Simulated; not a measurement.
Consider the cleavage of the Ge–Si bond: `[F][GeH]([AlH2])[SiH3]` + CH₃OH → `C[O][GeH]([F])[AlH2]` + SiH₄.

Gas-phase electronic energies from the program, PBE0-D4/def2-TZVP geometries. CCSD(T)/CBS is the MP2 limit (def2-TZVPP, def2-QZVPP) plus CCSD(T) − MP2 in def2-TZVPP, frozen cores. This one scheme is used for every species. DFT in def2-TZVPP. For Ge outer-core shells are correlated without core-valence functions, which leaves a few kJ/mol of doubt a bond. Scalar relativity is left out up to krypton. Each species was taken in one conformer, which may not be the lowest.

```tsv
level	ΔE (eV)
PBE	-0.16
HF/def2-TZVPP	-0.48
MP2/def2-TZVPP	-0.42
SCS-MP2/def2-QZVPP	-0.44
```

**Question.** What does CCSD(T)/CBS give? (Estimate.)

**Answer.** The program gave: -0.31 eV. The listed levels differ from it by 0.15, -0.17, -0.11, -0.13 eV.

Largest T1 diagnostic among the species: 0.013.

In def2-TZVPP, CCSD(T) changes the Hartree–Fock value by +0.11 eV (the triples alone add +0.00 eV) and MP2 changes it by +0.06 eV.

CCSD(T)/CBS has its own doubt, a few kJ/mol and more with outer-core shells, so smaller differences from it don't rank the levels.

Wall times of runs on species here (5 to 11 atoms): PBE0-D4/def2-TZVPP single point (4 runs), 0.45 to 3.6 s each on 2 to 4 threads; CCSD(T)/def2-QZVPP single point (2 runs), 12 to 87 s each on 2 threads. They ran on Arm Neoverse V1 or Intel Xeon 6975P-C (where recorded). Some hosts were shared, and the program was a development build.
